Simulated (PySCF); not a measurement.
Ga2(mu-NH2)2(Cl)4 (Cl4Ga2H4N2), SMILES [Ga]([Cl])([NH2])[Cl].[NH2][Ga]([Cl])[Cl] (of the two monomers; the molecule is their bridged dimer), neutral, multiplicity 1. Atoms are numbered in the order given.

```xyz
12

Ga     0.0000     0.0000     1.4487
Ga     0.0000     0.0000    -1.4487
N     -1.3794     0.0000     0.0000
H     -1.9841    -0.8248     0.0000
H     -1.9841     0.8248     0.0000
Cl     0.0000     1.8908     2.5003
Cl     0.0000    -1.8908     2.5003
N      1.3794     0.0000     0.0000
H      1.9841    -0.8248     0.0000
H      1.9841     0.8248     0.0000
Cl     0.0000     1.8908    -2.5003
Cl     0.0000    -1.8908    -2.5003
```

Geometry optimised at B3LYP-D3(BJ)/def2-SVP. The isomer is the one that the SMILES or the coordinates give; other isomers of the formula were not compared. One conformer was computed; it need not be the lowest.

Calculation: PySCF with PBE0/pcSseg-1.

GIAO shieldings, no solvent; atoms alike by connectivity are averaged. δ = σ(ref) − σ: ¹⁵N against NH3 (σ = 267.4 ppm); ¹H against TMS (σ = 31.56 ppm); ³⁵Cl against HCl (σ = 945.9 ppm), references at their B3LYP-D3(BJ)/def2-TZVP geometries, non-relativistic (without spin–orbit terms, shifts of atoms bonded to Cl or Br come out too high).

```json
[
 {"nucleus": "¹⁵N", "atoms": "N3, N8", "count": "2", "δ (ppm)": "61.9"},
 {"nucleus": "¹H", "atoms": "H4, H5, H9, H10", "count": "4", "δ (ppm)": "2.12"},
 {"nucleus": "³⁵Cl", "atoms": "Cl6, Cl7, Cl11, Cl12", "count": "4", "δ (ppm)": "-6.2"}
]
```
